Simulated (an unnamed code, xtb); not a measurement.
One start relaxed at several levels (xtb for GFN2-xTB, else the unnamed code in def2-TZVP; correlated levels with the program's default frozen cores; the unnamed code runs restricted): [C2H7Si]+ (intended: bonds 6 C–H, 2 C–Si, 1 H–Si), torsions set: C1-Si2-C3-H8 = 120 deg, H4-C1-Si2-C3 = 120 deg.

```xyz
10

C     -0.5646    -1.2199     0.9690
Si     0.1127    -0.3877    -0.5664
C      0.4954     1.4473    -0.6252
H     -1.5347    -1.6803     0.7795
H      0.1037    -2.0019     1.3409
H     -0.7048    -0.5000     1.7764
H      0.3435    -1.1863    -1.7577
H      1.5480     1.6282    -0.8462
H      0.2871     1.9409     0.3263
H     -0.0863     1.9599    -1.3966
```
Charge +1, spin multiplicity 1.

MP2 started from a stationary point reached with B3LYP (VWN5)/def2-TZVP. Bonds are judged by distance (1.2 times the sum of covalent radii, 1.32 for bridging hydrogen, 1.5 where pieces are held stiffly; atoms across a flat four-ring of two O, N, S or halogen bridges, and doubly bridged s-block atoms, are not joined).

```tsv
level	first stationary point	lowering from it (kcal/mol)	final structure	point group	C–Si bonds (Å)	C–H bonds (Å)	Si–H bonds (Å)	lowest mode (cm⁻¹)	rough cost (core-s, shared machine)
GFN2-xTB	flat minimum, with a mode at 28i cm⁻¹ along which no lower structure was found	0.0	same bonds	C2v	1.873	1.092	1.456	28i	-
PBE	minimum	0.0	same bonds	C2v	1.824	1.097 to 1.106	1.487	46	100
B3LYP (VWN5)	minimum	0.0	same bonds	C2v	1.821	1.089 to 1.098	1.472	38	200
MP2	very flat minimum (lowest mode 18 cm⁻¹; its symmetry is not resolved)	0.0	same bonds	C2v	[?]	[?]	[?]	18	400 (from a pre-relaxed start)
```

Q: Estimate the withheld MP2 entries.

A: 
- MP2, C–Si bonds (Å): 1.817
- MP2, C–H bonds (Å): 1.089 to 1.097
- MP2, Si–H bonds (Å): 1.467
